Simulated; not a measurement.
All-electron atom: neutral flerovium in [Rn] 5f14 6d10 7s2 7p2 (a chosen configuration; the ground configuration is not known).

Method: scalar-relativistic Kohn-Sham, PBE, spin-unpolarised, spherical densities, finite nucleus; Fermi nuclear charge, rms radius 6.1 fm (estimated from 0.836 A^(1/3) + 0.57 fm); computed with a radial shooting solver on a logarithmic mesh with Libxc functionals.

Energy parts (eV):
total: -1339638.50
kinetic: 1802133.79
electron-nucleus: -3596141.60
Hartree: 473592.28
exchange-correlation: -19222.97

Orbitals (lengths in bohr, moments of r in powers of bohr; r(max) is where P^2 peaks):
orbital  occ.  eigenvalue (eV)   <1/r>    r(max)
1s          2        -201827.9   196.3  0.005008
2s          2        -41462.20   46.33   0.03307
2p          6        -30732.53   32.17   0.03107
3s          2        -11163.28   16.41   0.09615
3p          6        -8308.662   12.60    0.1054
3d         10        -6640.333   11.29   0.08758
4s          2        -3218.889   7.157    0.2134
4p          6        -2296.143   5.741    0.2406
4d         10        -1661.977   5.122    0.2436
4f         14        -1082.275   4.755    0.2049
5s          2        -850.9841   3.396    0.4243
5p          6        -542.6140   2.750    0.4888
5d         10        -310.0970   2.352    0.5370
5f         14         -98.4791   1.925    0.5881
6s          2        -162.4076   1.562    0.8345
6p          6         -77.5501   1.195     1.015
6d         10         -17.1848  0.8387     1.294
7s          2         -15.4869  0.5919     1.883
7p          2          -3.2243  0.3493     2.838

The highest occupied level is 7p at -3.224 eV. The electron density at the nucleus is 4.888e+07 e/bohr^3 (large components only).

Run time: the run behind this needed 5.4 s (wall time) on one thread (processor not recorded).
